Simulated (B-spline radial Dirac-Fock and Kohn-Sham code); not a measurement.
Subshell photoionisation cross sections of Sg⁴⁺ against photon energy

System: Sg⁴⁺, [Rn] 5f14 6d2 (predicted ground configuration).

These are calculated numbers from a radial atomic solver; the model is a relativistic central-field model (Hartree-Slater potential of the initial state, Latter tail, multipole expansion of the photon field, Dirac-Fock thresholds). Values are in kb; a dash marks an energy below the computed threshold. Values for outer subshells far above threshold carry numerical ripple of a few per cent.

```csv
hν (eV),1s,3s,4d5/2,6p1/2,6p3/2
107,–,–,–,–,440
206,–,–,–,146,114
303,–,–,–,46.3,69.6
400,–,–,–,21.5,50.4
1000,–,–,–,3.11,15.3
1330,–,–,312,2.18,10.1
2380,–,–,159,1.14,4.12
5414.7,–,–,30.0,0.410,0.947
17479.3,–,2.34,1.17,0.0570,0.0800
18200,–,2.19,1.03,0.0527,0.0728
30000,–,0.892,0.200,0.0190,0.0213
40000,–,0.512,0.0745,0.0101,0.0101
45700,–,0.391,0.0466,0.00746,0.00708
61100,–,0.214,0.0164,0.00378,0.00319
150000,–,0.0289,0.000616,0.000407,0.000240
```

At 150000 eV the multipoles beyond E1 give 13.3 % of 3s, 65.2 % of 4d5/2, 32.3 % of 6p1/2, 41.8 % of 6p3/2.
